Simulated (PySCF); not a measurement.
Isomers of C6H5NO, mass 107.037 u with the commonest isotopes. Computed with PBE0/pcSseg-1 in PySCF (dipole) on a GFN2-xTB geometry, gas phase. One conformer each, none proved a minimum here; rigid rotors.

Question: Order these by radius of gyration √(Σ m r²/M), smallest first.
A. `CC(=O)C#CCC#N`
B. `[O:1]=[CH:2][c:3]1[cH:4][cH:5][cH:6][cH:7][n:8]1` with O1–C2–C3–C4 0°
C. `[O:1]=[CH:2][c:3]1[cH:4][cH:5][n:6][cH:7][cH:8]1` with O1–C2–C3–C4 180°
D. `[CH2:1]=[C:2]([C:3]#[N:4])[C:5]([CH3:6])=[C:7]=[O:8]` with C1–C2–C5–C6 0°

Answer: B (1.940 Å), C (1.960 Å), D (2.028 Å), A (2.499 Å).

Question: Order these by rotational constant A, smallest first.
A. `[CH2:1]=[C:2]([C:3]#[N:4])[C:5]([CH3:6])=[C:7]=[O:8]` with C1–C2–C5–C6 0°
B. `[O:1]=[CH:2][c:3]1[cH:4][cH:5][cH:6][cH:7][n:8]1` with O1–C2–C3–C4 0°
C. `[O:1]=[CH:2][c:3]1[cH:4][cH:5][n:6][cH:7][cH:8]1` with O1–C2–C3–C4 180°
D. `[O:1]=[N:2][c:3]1[cH:4][cH:5][cH:6][cH:7][cH:8]1` with O1–N2–C3–C4 180°

Answer: A (2536 MHz), D (5328 MHz), B (5457 MHz), C (5590 MHz).

Question: Order these by rotational constant C, smallest first.
A. `[CH2:1]=[C:2]([C:3]#[N:4])[C:5]([CH3:6])=[C:7]=[O:8]` with C1–C2–C5–C6 0°
B. `[O:1]=[CH:2][c:3]1[cH:4][cH:5][cH:6][cH:7][n:8]1` with O1–C2–C3–C4 0°
C. `CC(=O)C#CCC#N`
D. `[O:1]=[CH:2][c:3]1[cH:4][cH:5][n:6][cH:7][cH:8]1` with O1–C2–C3–C4 180°

Answer: C (759.8 MHz), A (1153 MHz), D (1230 MHz), B (1255 MHz).

| SMILES | point group | Ia (u·Å²) | Ib (u·Å²) | Ic (u·Å²) | κ | μa (D) | μb (D) | μc (D) |
| --- | --- | --- | --- | --- | --- | --- | --- | --- |
| O=Cc1ccccn1 | Cs | 92.62 | 310.13 | 402.75 | -0.82 | 3.71 | 0.78 | 0.00 |
| C=C(C#N)C(C)=C=O | Cs | 199.31 | 242.29 | 438.43 | 0.35 | 2.15 | 4.41 | 0.00 |
| O=Nc1ccccc1 | Cs | 94.85 | 306.16 | 401.00 | -0.81 | 4.11 | 0.29 | 0.00 |
| CC(=O)C#CCC#N | Cs | 94.16 | 577.33 | 665.18 | -0.95 | 0.53 | 1.00 | 0.01 |
| O=Cc1cccnc1 | Cs | 91.89 | 316.94 | 408.83 | -0.83 | 1.61 | 0.51 | 0.00 |
| O=Cc1ccncc1 | Cs | 90.41 | 320.63 | 411.04 | -0.84 | 0.56 | 1.66 | 0.00 |

Cost: 6 timed runs behind this (PBE0/pcSseg-1 NMR shielding; inputs of 13 atoms) took 12 to 33 s of wall time each (median 21 s), on one thread of AMD EPYC 9R45 or Intel Xeon Platinum 8488C (where recorded). Some hosts were shared with other jobs.
